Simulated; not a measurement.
C2H6OSi can be A, `C[SiH]1CO1`, or B, `OC1C[SiH2]1`.

Program: an electronic-structure code. Geometries: PBE0-D4/def2-TZVP. ΔE: electronic, gas phase. CCSD(T)/CBS adds triple-zeta CCSD(T) − MP2 to the extrapolated MP2 energy (def2 sets, frozen cores). DFT in def2-TZVPP. B3LYP here is the variant with VWN-RPA as its local correlation; programs differ in this. One conformer a species, not always the lowest.

A:

Z-matrix (Å, degrees):
```
C
Si 1 1.851
H 1 1.093 2 110.9
H 1 1.091 2 110.4 3 -120.6
H 1 1.093 2 110.4 3 119.4
C 2 1.805 1 123.8 3 104.5
O 2 1.662 1 117.9 3 163.5
H 2 1.482 1 113.3 3 -56.8
H 6 1.089 2 122.0 1 0.9
H 6 1.088 2 122.5 1 -160.7
```

B:

```xyz
10

O    -0.2604   -1.5488    0.9384
C     0.0309   -0.7318   -0.1577
C    -0.7345    0.5964   -0.2903
Si    1.0771    0.7858    0.0635
H    -1.1645   -1.8656    0.8410
H     0.1410   -1.2670   -1.1031
H    -1.1743    0.8297   -1.2547
H    -1.3894    0.8188    0.5485
H     2.0091    1.1850   -1.0126
H     1.4651    1.1975    1.4268
```

(1) Which is lower in electronic energy at CCSD(T)/CBS, and by how much? (Best estimate.)

(2) Give E(B) − E(A) in kcal/mol with BLYP-D4, B2PLYP, LDA (SPW92), B3LYP-D4, CCSD(T)/def2-TZVPP, CCSD(T)/def2-SVP, MP2/def2-TZVPP. (Estimate.)

(3) Does the order hold for the free energy at 298.15 K (harmonic terms from PBE0-D4)? (An estimate is asked.)

Largest T1 diagnostic: 0.013.

## Answers

(1) The calculation gave: A, by 33.6 kcal/mol.

(2) The program gave: BLYP-D4 33.8, B2PLYP 34.5, LDA (SPW92) 28.9, B3LYP-D4 33.7, CCSD(T)/def2-TZVPP 33.4, CCSD(T)/def2-SVP 26.9, MP2/def2-TZVPP 34.4. None reverses the order clearly.

(3) The program gave: Yes: G(B) − G(A) = +32.9 kcal/mol, for one conformer each.

Leaving LDA and LC-ωPBE aside and taking each functional with its dispersion term where it has one, the values, not all of them listed here, spread over 3.1 kcal/mol, from PBE0-D4 to B97M-V. LDA lies −2.8 kcal/mol from PBE without D4. From r2SCAN to r2SCAN0 (25 % exact exchange), in def2-TZVPP and without D4, E(B) − E(A) moves by −0.7 kcal/mol.

Wall-clock times of runs on species here (10 atoms): BLYP-D4/def2-TZVPP single point (2 runs), 1.4 to 2.5 s each; PBE0-D4/def2-TZVPP single point (2 runs), 2 to 3.1 s each; CCSD(T)/def2-SVP single point (2 runs), 2.1 to 3.5 s each; B97M-V/def2-TZVPP single point (2 runs), 4.9 to 12 s each; PBE0-D4/def2-TZVP relaxation (2 runs), 19 to 23 s each; PBE0-D4/def2-TZVP vibrational analysis (2 runs), 85 s to 2.3 min each. They ran on 2 threads of Arm Neoverse V2 or Intel Xeon 6975P-C. The hosts were shared, and the program was a development build.
